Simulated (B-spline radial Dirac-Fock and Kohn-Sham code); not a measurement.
**Binding energies of Hs⁷²⁺ at several levels of theory**

System: hassium as Hs⁷²⁺, configuration [Ar] 3d10 4s2 4p6 (predicted ground configuration).

The density-functional columns are spherical, spin-unpolarised Dirac-Kohn-Sham results without Breit or QED terms: −ε is minus the orbital energy of the initial state and ΔSCF the difference of two total energies. The reference in the last column comes from Dirac-Fock (average of configuration) total-energy differences with a finite nucleus, the Breit interaction including its frequency dependence, and self-energy and vacuum-polarisation corrections. All numbers are from a B-spline atomic structure program, in eV; a selection of levels is shown. The Kohn-Sham columns are given as differences from the reference. For the 1s level of heavy atoms much of the gap between ΔSCF and the reference is the Breit and QED part, -1323.9 eV here; for other levels the error of the functional can be larger.

| level | LDA −ε − DF | LDA ΔSCF − DF | Dirac-Fock |
| --- | --- | --- | --- |
| 1s | +268.9 | +1350.6 | 177899.7 |
| 2s | -209.9 | +40.5 | 39600.6 |
| 2p1/2 | -91.7 | +233.0 | 38556.0 |
| 2p3/2 | -194.2 | +38.0 | 29817.7 |
| 3s | -160.6 | -60.7 | 13920.2 |
| 3p1/2 | -122.2 | -14.3 | 13452.5 |
| 3p3/2 | -127.3 | -36.9 | 11265.0 |
| 3d3/2 | -90.7 | +14.8 | 10579.7 |
| 3d5/2 | -96.6 | +3.8 | 10186.8 |
| 4s | -58.1 | -6.7 | 6676.6 |
| 4p1/2 | -26.8 | +26.1 | 6448.9 |
| 4p3/2 | -36.3 | +10.1 | 5695.1 |

For the outermost level NIST gives 5700 ± 70 eV (theoretical); the differences from it are LDA −ε -41.11, LDA ΔSCF +5.28, Dirac-Fock -4.86 eV.

Values without a named source are computed, but for edge energies of neutral atoms, which are taken from tables.
